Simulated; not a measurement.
Reactions of CH6ClNOSi (`CO[SiH](N)Cl`).

Isolated molecules relaxed with PBE0-D4/def2-TZVP; ΔE leaves out vibrations. CCSD(T)/CBS is the MP2 limit (def2-TZVPP, def2-QZVPP) plus CCSD(T) − MP2 in def2-TZVPP, frozen cores. This one scheme is used for every species, atoms too. Functionals use def2-TZVPP. B3LYP here is the variant with VWN-RPA as its local correlation; programs differ in this. Open shells (•) are unrestricted, without spin–orbit coupling. Spin–orbit coupling would lower the free atoms: a little for C, Cl, O, Si. def2 core potentials past Kr. Bonds to In are less sure, by a few kJ/mol each and by 10 to 20 or more in all where they break to atoms, as the def2 sets lack core-valence functions. Each species was taken in one conformer, which may not be the lowest. Close contacts that the SMILES don't draw, and that count in the energies: O···B 1.67 Å in `BC(O)CC`; Cl···B 2.13 Å in `BC(Cl)CC`.

```tsv
reaction	CCSD(T)/CBS(def2) (eV)
`CO[SiH](N)Cl` + `FC1[SiH2]C1=S` → `CO[Si](N)(F)Cl` + `S=C1C[SiH2]1`	-2.79
`CO[SiH](N)Cl` + `C#[C][InH][Cl]` → `C#C[SiH](Cl)OC` + `[NH2][InH][Cl]`	0.36
`CO[SiH](N)Cl` → C• + Cl• + 6 H• + N• + O• + Si•	41.88
`CO[SiH](N)Cl` + `CC(=O)[SiH3]` → `CO[SiH]([SiH3])Cl` + `CC(N)=O`	0.23
`CO[SiH](N)Cl` + `C[SiH](N)N` → `CO[SiH](C)Cl` + `N[SiH](N)N`	-0.08
`CO[SiH](N)Cl` → `[CH2]` (triplet) + `N[SiH](O)Cl`	?
`CO[SiH](N)Cl` + H₂S → `CO[SiH](S)Cl` + NH₃	0.07
`CO[SiH](N)Cl` + `CCF` → `CO[SiH](C)N` + `FCCl`	?
`CO[SiH](N)Cl` + `BC(O)CC` → `CO[SiH](N)O` + `BC(Cl)CC`	-0.40
`CO[SiH](N)Cl` + H₂O → `CO[SiH](N)O` + HCl	?
```

Problem. Fill in the missing values. (Best estimate.)

Solution. The program gave: `CO[SiH](N)Cl` → `[CH2]` (triplet) + `N[SiH](O)Cl`: +3.91 eV; `CO[SiH](N)Cl` + `CCF` → `CO[SiH](C)N` + `FCCl`: +1.44 eV; `CO[SiH](N)Cl` + H₂O → `CO[SiH](N)O` + HCl: 0.00 eV.

Largest T1 diagnostic: 0.017, for `FC1[SiH2]C1=S`.

Wall times of runs on species here (2 to 14 atoms): PBE0-D4/def2-TZVPP single point (26 runs), 0.2 to 14 s each on 2 to 4 threads, plus one NVIDIA H100 GPU for 2 of the runs; PBE0-D4/def2-TZVP vibrational analysis (23 runs), 0.8 s to 8.4 min each on 2 to 4 threads, plus one NVIDIA H100 GPU for one of the runs. They ran on various AMD EPYC, Arm Neoverse and Intel Xeon processors (where recorded). Some hosts and some GPUs were shared, so the times are rough. The program was a development build.
